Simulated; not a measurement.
A set of 12 reactions (ligand exchange), with CCSD(T)/CBS values in kJ/mol:

```
                                                                 reaction      ΔE
                 `B[S][GeH3]` + `[NH2][GeH3]` → `[GeH3][NH][GeH3]` + `BS`    32.0
              `O=C[SiH2][CH2][InH2]` + H–F → `O=C[SiH2]F` + `[CH3][InH2]`  -105.5
                   `C[NH][Al]([F])[Cl]` + H–F → `C[NH][Al]([F])[F]` + HCl   -18.0
                         `C[Se][AlH][F]` + H–F → `[F][AlH][F]` + `C[SeH]`   -67.8
                           `B[SiH](Cl)BN` + `CBS` → `BSBC` + `NB[SiH2]Cl`   -80.6
          `[SiH3]OCS[SiH3]` + `OB(Cl)CF` → `FCB(Cl)O[SiH3]` + `[SiH3]OCS`   -43.6
`C[N](C)[W]([CH3])(=[S])=[S]` + NH₃ → `[CH3][W]([NH2])(=[S])=[S]` + `CNC`    28.6
      `[SiH3][O][Al]([SH])[SH]` + NH₃ → `[NH2][Al]([SH])[SH]` + `O[SiH3]`    72.0
                                       `[SH][K]` + NH₃ → `[NH2][K]` + H₂S   151.1
           `OB[SiH](O)F` + `C[SiH](N)O` → `C[Si@H](O)N[Si@@H](O)F` + `BO`  -123.8
                       `F[CH2][SnH2][F]` + H₂S → `F[CH2][SnH2][SH]` + H–F    -9.4
                        `CCOB(F)Cl` + `O[SiH3]` → `FB(Cl)O[SiH3]` + `CCO`     9.0
```

Isolated molecules relaxed with PBE0-D4/def2-TZVP; ΔE leaves out vibrations. CCSD(T)/CBS adds triple-zeta CCSD(T) − MP2 to the extrapolated MP2 energy (def2 sets, frozen cores). This one scheme is used for every species. Functionals use def2-TZVPP. B3LYP here is the variant with VWN-RPA as its local correlation; programs differ in this. def2 core potentials past Kr. For Ge, In, K, Se, Sn, W outer-core shells are correlated without core-valence functions, which leaves a few kJ/mol of doubt a bond. Scalar relativity is left out up to krypton. Each species was taken in one conformer, which may not be the lowest.

**Question.** Give the mean, mean absolute and largest difference (level minus CCSD(T)/CBS, kJ/mol) for: PBE-D4, r2SCAN-D4, ωB97X-V, ωB97M-V, B2PLYP, r2SCAN, PBE0, B3LYP, SCS-MP2/def2-TZVPP, CCSD/def2-TZVPP, CCSD(T)/def2-TZVPP, HF/def2-QZVPP, MP2/def2-QZVPP, HF/CBS(def2). (Best estimate.)

**Answer.** Computed: 
| level | mean | mean absolute | largest |
| --- | --- | --- | --- |
| PBE-D4 | 4.5 | 6.9 | 16.7 |
| r2SCAN-D4 | 0.7 | 4.0 | 8.9 |
| ωB97X-V | -0.9 | 4.7 | 13.0 |
| ωB97M-V | -1.5 | 3.9 | -11.3 |
| B2PLYP | -2.9 | 5.4 | -16.1 |
| r2SCAN | 0.2 | 4.8 | -10.5 |
| PBE0 | 1.9 | 6.4 | -16.7 |
| B3LYP | -3.6 | 9.1 | -21.9 |
| SCS-MP2/def2-TZVPP | -2.8 | 4.7 | -9.9 |
| CCSD/def2-TZVPP | -2.2 | 3.8 | -7.7 |
| CCSD(T)/def2-TZVPP | -0.8 | 1.8 | -4.2 |
| HF/def2-QZVPP | -7.9 | 16.4 | -35.9 |
| MP2/def2-QZVPP | -0.5 | 3.4 | 13.3 |
| HF/CBS(def2) | -8.0 | 16.6 | -36.1 |

The largest T1 diagnostic in the set is 0.022, for `[CH3][W]([NH2])(=[S])=[S]` (customary mark 0.02).

CCSD(T)/CBS is a level of theory with its own doubt, and the functionals carry their triple-zeta basis error, so these figures describe this set and don't rank the functionals.

Wall times of runs on species here (2 to 16 atoms): PBE-D4/def2-TZVPP single point (41 runs), 0.2 to 4.4 s each on 2 to 4 threads, plus one NVIDIA H100 GPU for 3 of the runs; r2SCAN-D4/def2-TZVPP single point (41 runs), 0.45 to 8.5 s each on 2 to 4 threads, plus one NVIDIA H100 GPU for 3 of the runs; B97M-V/def2-TZVPP single point (38 runs), 0.45 to 18 s each on 2 to 4 threads, plus one NVIDIA H100 GPU for one of the runs; CCSD(T)/def2-QZVPP single point (12 runs), 0.75 to 37 s each on 2 threads, plus one NVIDIA H100 GPU for 4 of the runs; PBE0-D4/def2-TZVP relaxation (41 runs), 0.6 to 97 s each on 2 to 4 threads, plus one NVIDIA H100 GPU for 3 of the runs; PBE0-D4/def2-TZVP vibrational analysis (38 runs), 1.2 s to 5.3 min each on 2 to 4 threads, plus one NVIDIA H100 GPU for one of the runs. They ran on various AMD EPYC, Arm Neoverse and Intel Xeon processors (where recorded). Some hosts and some GPUs were shared with other jobs. The program was a development build.
